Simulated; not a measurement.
Reactions of `[NH2][GeH2][CH2]Cl`.

Calculated with an electronic-structure code (gas phase, PBE0-D4/def2-TZVP geometries, no zero-point term in ΔE). CCSD(T)/CBS adds triple-zeta CCSD(T) − MP2 to the extrapolated MP2 energy (def2 sets, frozen cores). This one scheme is used for every species. Functionals use def2-TZVPP. Triplets are unrestricted, without spin–orbit coupling. def2 core potentials past Kr. For Ge, I, Se outer-core shells are correlated without core-valence functions, which leaves a few kJ/mol of doubt a bond. Scalar relativity is left out up to krypton. Each species was taken in one conformer, which may not be the lowest.

```tsv
reaction	CCSD/CBS(def2) (kJ/mol)	PBE0-D4 (kJ/mol)	B2PLYP (kJ/mol)	PBE-D4 (kJ/mol)	CCSD(T)/CBS(def2) (kJ/mol)
`[NH2][GeH2][CH2]Cl` → `CCl` + `[NH2][GeH]`	64	70	52	55	67
`[NH2][GeH2][CH2]Cl` + `C#C` → `C#[C][GeH2][CH2]Cl` + NH₃	-14	-17	-15	-17	-15
`[NH2][GeH2][CH2]Cl` + H₂Se → `Cl[CH2][GeH2][SeH]` + NH₃	-55	-61	-54	-61	-56
`[NH2][GeH2][CH2]Cl` + `N[SiH2]S` → `N[SiH2][S][GeH2][NH2]` + `CCl`	-81	-90	-83	-89	-83
`[NH2][GeH2][CH2]Cl` + HI → `ClCI` + `[NH2][GeH3]`	46	45	43	40	44
`[NH2][GeH2][CH2]Cl` + H–F → `[NH2][GeH2][F]` + `CCl`	-91	-91	-105	-91	-88
`[NH2][GeH2][CH2]Cl` + H₂O → `[OH][GeH2][CH2]Cl` + NH₃	-22	-23	-28	-25	-22
`[NH2][GeH2][CH2]Cl` + H₂ → `[NH2][GeH3]` + `CCl`	-35	-35	-39	-31	-29
`[NH2][GeH2][CH2]Cl` + H–F → `[NH2][GeH2][CH2]F` + HCl	43	38	33	35	46
`[NH2][GeH2][CH2]Cl` → `[CH2]` (triplet) + `[NH2][GeH2][Cl]`	296	301	293	314	309
```

Largest T1 diagnostic: 0.015, for `[NH2][GeH]`.

Wall times of runs on species here (2 to 13 atoms): PBE-D4/def2-TZVPP single point (22 runs), 0.1 to 4 s each on 2 to 4 threads, plus one NVIDIA H100 GPU for one of the runs; PBE0-D4/def2-TZVP vibrational analysis (18 runs), 0.15 s to 2 min each on 2 to 4 threads. They ran on various AMD EPYC and Arm Neoverse processors (where recorded). Some hosts and some GPUs were shared, and the program was a development build.
